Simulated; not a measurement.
P, charge -1, triplet (a gas-phase anion, which may not be bound at this level).

The program was given this input:
Input:
```yaml
crystal:
  periodic: [false, false, false]
  atoms:
    - {symbol: P, position_ang: [0.00000000, 0.00000000, 0.00000000]}
basis:
  gaussian:
    orbitals: def2-SVP
hamiltonian:
  xc: blyp
total_charge: -1
magnetization: {spin_polarized: true, initial_magnetization: 2}
```

Problem. What does this run give for the number of basis functions, total energy, <S^2>?

Solution. 
```
Item                               Result
-------------------------  --------------
number of basis functions              18
total energy               -341.132425 Ha
<S^2>                               2.002
```

A gas-phase anion may not be bound at this level; its values then depend on the basis.
